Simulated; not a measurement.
Bh12+, 95 electrons, occupied as [Xe] 4f14 5d10 5f14 6s1 6p(1/2: 2, 3/2: 0) (not the ground configuration). All-electron calculation, Dirac Kohn-Sham, relativistic LDA (MacDonald-Vosko exchange, VWN5 correlation), spin-unpolarised, spherical densities, finite nucleus; Fermi nuclear charge, rms radius 5.97 fm (estimated from 0.836 A^(1/3) + 0.57 fm). Program: a radial shooting solver on a logarithmic mesh with Libxc functionals.

Normalised radial functions P(r) = r R(r) (large component), r in bohr:

r,5d3/2,5f5/2,6p3/2
0.0009576,0.0002,0.0000,0.0026
0.001106,0.0002,0.0000,0.0034
0.001277,0.0003,0.0000,0.0043
0.001475,0.0005,0.0000,0.0056
0.001703,0.0006,0.0000,0.0072
0.001952,0.0008,0.0000,0.0091
0.002254,0.0011,0.0000,0.0117
0.002603,0.0015,0.0000,0.0149
0.003006,0.0021,0.0000,0.0190
0.003472,0.0028,0.0000,0.0242
0.004009,0.0039,0.0000,0.0306
0.004593,0.0053,0.0000,0.0380
0.005305,0.0073,0.0001,0.0476
0.006127,0.0100,0.0001,0.0592
0.007075,0.0139,0.0002,0.0731
0.008171,0.0192,0.0003,0.0895
0.009437,0.0265,0.0004,0.1084
0.0109,0.0365,0.0007,0.1297
0.01249,0.0492,0.0011,0.1515
0.01442,0.0671,0.0018,0.1755
0.01665,0.0909,0.0029,0.1989
0.01923,0.1220,0.0047,0.2196
0.02221,0.1618,0.0075,0.2344
0.02565,0.2115,0.0119,0.2393
0.02939,0.2682,0.0182,0.2311
0.03394,0.3378,0.0282,0.2044
0.0392,0.4148,0.0432,0.1558
0.04527,0.4937,0.0650,0.0840
0.05228,0.5651,0.0961,-0.0081
0.06038,0.6157,0.1390,-0.1124
0.06917,0.6289,0.1924,-0.2087
0.07989,0.5884,0.2642,-0.2886
0.09226,0.4761,0.3511,-0.3230
0.1066,0.2840,0.4493,-0.2914
0.1231,0.0199,0.5502,-0.1848
0.1421,-0.2868,0.6396,-0.0137
0.1628,-0.5684,0.6957,0.1757
0.188,-0.7921,0.7034,0.3523
0.2172,-0.8699,0.6369,0.4418
0.2508,-0.7513,0.4817,0.3954
0.2896,-0.4283,0.2370,0.2028
0.3345,0.0525,-0.0798,-0.0926
0.3863,0.5947,-0.4329,-0.3990
0.4426,1.0537,-0.7549,-0.5964
0.5111,1.3808,-1.0336,-0.6201
0.5903,1.4875,-1.2080,-0.4218
0.6817,1.3827,-1.2595,-0.0452
0.7873,1.1308,-1.1950,0.4063
0.9093,0.8193,-1.0413,0.8088
1.042,0.5402,-0.8467,1.0519
1.203,0.3064,-0.6246,1.1164
1.389,0.1507,-0.4179,0.9958
1.605,0.0631,-0.2500,0.7567
1.853,0.0220,-0.1313,0.4886
2.14,0.0062,-0.0593,0.2651
2.452,0.0015,-0.0238,0.1249
2.832,0.0003,-0.0074,0.0458
3.27,0.0000,-0.0018,0.0132
3.777,0.0000,-0.0003,0.0029

5d3/2: eigenvalue -406.62 eV, 2 radial nodes at r = 0.124, 0.330 bohr, <r> = 0.631 bohr, 90 % of the charge inside 0.912 bohr. 5f5/2: eigenvalue -224.76 eV, 1 radial node at r = 0.323 bohr, <r> = 0.778 bohr, 90 % of the charge inside 1.17 bohr. 6p3/2 (empty): eigenvalue -208.96 eV, 4 radial nodes at r = 0.0517, 0.144, 0.321, 0.692 bohr, <r> = 1.23 bohr, 90 % of the charge inside 1.71 bohr.

Cost: the run behind this took 0.22 s (wall time) on one thread (processor not recorded).
